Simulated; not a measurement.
Reactions of BClGeH$_{4}$O$_{2}$, SMILES `[OH][GeH2][B](O)Cl`.

Calculated with an electronic-structure code (gas phase, PBE0-D4/def2-TZVP geometries, no zero-point term in ΔE). CCSD(T)/CBS adds triple-zeta CCSD(T) − MP2 to the extrapolated MP2 energy (def2 sets, frozen cores). This one scheme is used for every species, atoms too. For atomizations the MP2-based limit and the directly extrapolated one differ by several kJ/mol either way, and by 10 to 25 for some Ge, Se and Sn compounds, so smaller differences from it don't rank the levels. Functionals use def2-TZVPP. B3LYP here is the variant with VWN-RPA as its local correlation; programs differ in this. Open shells (•) are unrestricted, without spin–orbit coupling. Spin–orbit coupling would lower the free atoms: a little for B, Cl, O; clearly for Ge. Bonds to Ge are less sure, by a few kJ/mol each and by 10 to 20 or more in all where they break to atoms, as the def2 sets lack core-valence functions. Scalar relativity is left out up to krypton. One conformer a species, not always the lowest.

```json
{"reaction": "`[OH][GeH2][B](O)Cl` + CH₃SH → `CSB(O)Cl` + `[OH][GeH3]`", "CCSD(T)/CBS(def2) (eV)": "-0.77"}
{"reaction": "`[OH][GeH2][B](O)Cl` + `C[SiH](O)O` → `C[SiH](O)[O][GeH2][OH]` + `OBCl`", "CCSD(T)/CBS(def2) (eV)": "?"}
{"reaction": "`[OH][GeH2][B](O)Cl` → `O[B]Cl`• + `[OH][GeH2]`•", "CCSD(T)/CBS(def2) (eV)": "?"}
{"reaction": "`[OH][GeH2][B](O)Cl` + `[SiH3]S` → `[OH][GeH2][SiH2]S` + `OBCl`", "CCSD(T)/CBS(def2) (eV)": "-0.28"}
{"reaction": "`[OH][GeH2][B](O)Cl` → B• + Cl• + Ge• + 4 H• + 2 O•", "CCSD(T)/CBS(def2) (eV)": "?"}
{"reaction": "`[OH][GeH2][B](O)Cl` + `O=C/C=C\\O` → `O[B-]1(Cl)OC=CC=[O+]1` + `[OH][GeH3]`", "CCSD(T)/CBS(def2) (eV)": "-1.29"}
{"reaction": "`[OH][GeH2][B](O)Cl` + `O[SiH2]O` → `O[SiH2][O][GeH2][OH]` + `OBCl`", "CCSD(T)/CBS(def2) (eV)": "-0.71"}
{"reaction": "`[OH][GeH2][B](O)Cl` → `OBCl` + `[OH][GeH]`", "CCSD(T)/CBS(def2) (eV)": "0.92"}
{"reaction": "`[OH][GeH2][B](O)Cl` → `[GeH2]` + `OB(O)Cl`", "CCSD(T)/CBS(def2) (eV)": "0.61"}
{"reaction": "`[OH][GeH2][B](O)Cl` + H₂ → `OBCl` + `[OH][GeH3]`", "CCSD(T)/CBS(def2) (eV)": "-0.28"}
```

**Question.** Fill in the missing values. (An estimate is asked.)

**Answer.** The program gave: `[OH][GeH2][B](O)Cl` + `C[SiH](O)O` → `C[SiH](O)[O][GeH2][OH]` + `OBCl`: -0.77 eV; `[OH][GeH2][B](O)Cl` → `O[B]Cl`• + `[OH][GeH2]`•: +3.75 eV; `[OH][GeH2][B](O)Cl` → B• + Cl• + Ge• + 4 H• + 2 O•: +32.83 eV.

Largest T1 diagnostic: 0.018, for `O=C/C=C\O`.

Wall times of runs on species here (2 to 14 atoms): PBE0-D4/def2-TZVPP single point (19 runs), 0.05 to 10 s each on 2 to 8 threads, plus one NVIDIA H100 GPU for one of the runs; CCSD(T)/def2-TZVPP single point (19 runs), 0.1 s to 5.4 min each on 2 to 8 threads, plus one NVIDIA H100 GPU for 2 of the runs; PBE0-D4/def2-TZVP relaxation (19 runs), 0.15 to 75 s each on 2 to 8 threads, plus one NVIDIA H100 GPU for 2 of the runs; PBE0-D4/def2-TZVP vibrational analysis (15 runs), 0.15 s to 4 min each on 2 to 8 threads. They ran on various AMD EPYC, Arm Neoverse and Intel Xeon processors (where recorded). Some hosts and some GPUs were shared, so the times are rough. The program was a development build.
